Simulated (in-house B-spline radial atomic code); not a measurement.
Whole-atom quantities along the 84-electron series, configuration 1s2 2s2 2p6 3s2 3p6 3d10 4s2 4p6 4d10 4f14 5s2 5p6 5d10 5f5/2(4) 6s2. Breit and QED terms are first order and not part of the total energy; the density at the nucleus is averaged over the nuclear charge. Computed with an all-electron radial atomic-structure program (B-spline basis): Dirac-Hartree-Fock, jj configuration that fills j = l - 1/2 first, finite nuclei.

For ions that NIST doesn't list, the configuration is carried over from the isoelectronic series.

| ion | Z | E/Z² (Eh) | Σ<r²> (bohr²) | n(0)/Z³ (bohr⁻³) | Lamb diamagnetic shielding (ppm) | repulsion over attraction | Breit energy (eV) | vacuum polarisation (eV) |
| --- | --- | --- | --- | --- | --- | --- | --- | --- |
| Db21+ | 105 | -3.587 | 14.825 | 13.732 | 17710.1 | 0.11715 | 1628.28 | -497.94 |
| Sg22+ | 106 | -3.6093 | 14.223 | 14.544 | 18049.3 | 0.11573 | 1688.82 | -531.47 |
| Bh23+ | 107 | -3.6317 | 13.659 | 15.414 | 18397 | 0.11431 | 1751.38 | -567.43 |
| Hs24+ | 108 | -3.6545 | 13.129 | 16.379 | 18754.2 | 0.11287 | 1816.07 | -606.19 |
| Mt25+ | 109 | -3.6773 | 12.632 | 17.268 | 19118.9 | 0.11144 | 1882.78 | -646.98 |
| Ds26+ | 110 | -3.7005 | 12.162 | 18.269 | 19494.1 | 0.11001 | 1951.82 | -691.03 |
| Rg27+ | 111 | -3.7241 | 11.72 | 19.432 | 19881.3 | 0.10856 | 2023.34 | -738.9 |
| Cn28+ | 112 | -3.748 | 11.301 | 20.624 | 20279.1 | 0.1071 | 2097.28 | -790.03 |
| Fl30+ | 114 | -3.7968 | 10.529 | 23.301 | 21111.7 | 0.10418 | 2253.11 | -904.37 |
| Mc31+ | 115 | -3.8218 | 10.173 | 24.856 | 21549.1 | 0.1027 | 2335.34 | -968.68 |
| Lv32+ | 116 | -3.8472 | 9.8338 | 26.452 | 21999.8 | 0.10121 | 2420.47 | -1037.47 |
| Ts33+ | 117 | -3.8731 | 9.5114 | 28.23 | 22466.9 | 0.099721 | 2508.85 | -1112.11 |
| Og34+ | 118 | -3.8995 | 9.2044 | 30.15 | 22950.7 | 0.098219 | 2600.57 | -1192.73 |

With what power of Z does the column «vacuum polarisation (eV)» change over this range?

A fit of the logarithm of its size against log Z from Z = 105 to 118 has slope 7.48.

Run times: 13 timed runs behind this took 0.83 to 1.4 s of wall time each (median 1.1 s), on one thread (processor not recorded).
